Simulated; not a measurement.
Compare A (`O=C1OC1[SiH3]`) with its isomer B (`O=C1CO[SiH2]1`).

Isolated molecules relaxed with PBE0-D4/def2-TZVP; ΔE leaves out vibrations. CBS: MP2 limit from def2 TZ/QZ plus the TZ coupled-cluster correction, frozen cores. DFT in def2-TZVPP. B3LYP here is the variant with VWN-RPA as its local correlation; programs differ in this.

(1) Which is lower in electronic energy at CCSD(T)/CBS, and by how much? (Best estimate.)

(2) Give E(B) − E(A) in kcal/mol with MP2/def2-TZVPP, PBE-D4, CCSD/def2-TZVPP, B3LYP-D4, CCSD(T)/def2-SVP, CCSD(T)/def2-TZVPP, r2SCAN-D4. (Estimate.)

(3) Does the order hold for the free energy at 298.15 K (harmonic terms from PBE0-D4)? (Estimate.)

Largest T1 diagnostic: 0.016.

## Answers

(1) Computed: B, by 28.8 kcal/mol.

(2) Computed: MP2/def2-TZVPP -26.5, PBE-D4 -23.4, CCSD/def2-TZVPP -28.8, B3LYP-D4 -27.1, CCSD(T)/def2-SVP -21.6, CCSD(T)/def2-TZVPP -27.5, r2SCAN-D4 -24.9. None reverses the order clearly.

(3) The calculation gave: Yes: G(B) − G(A) = -26.0 kcal/mol.

In def2-TZVPP, CCSD(T) changes the Hartree–Fock value by +3.4 kcal/mol (the triples alone add +1.3 kcal/mol) and MP2 changes it by +4.4 kcal/mol. From r2SCAN to r2SCAN0 (25 % exact exchange), in def2-TZVPP and without D4, E(B) − E(A) moves by −2.2 kcal/mol.

Wall times of runs on species here (9 atoms): PBE-D4/def2-TZVPP single point (2 runs), 3.5 to 3.7 s each; CCSD(T)/def2-SVP single point (2 runs), 5 to 6 s each; PBE0-D4/def2-TZVP relaxation (2 runs), 34 to 41 s each; PBE0-D4/def2-TZVP vibrational analysis (2 runs), 3 to 3.1 min each. They ran on 2 threads of Arm Neoverse V1 or Arm Neoverse V2. The hosts were shared with other jobs. The program was a development build.
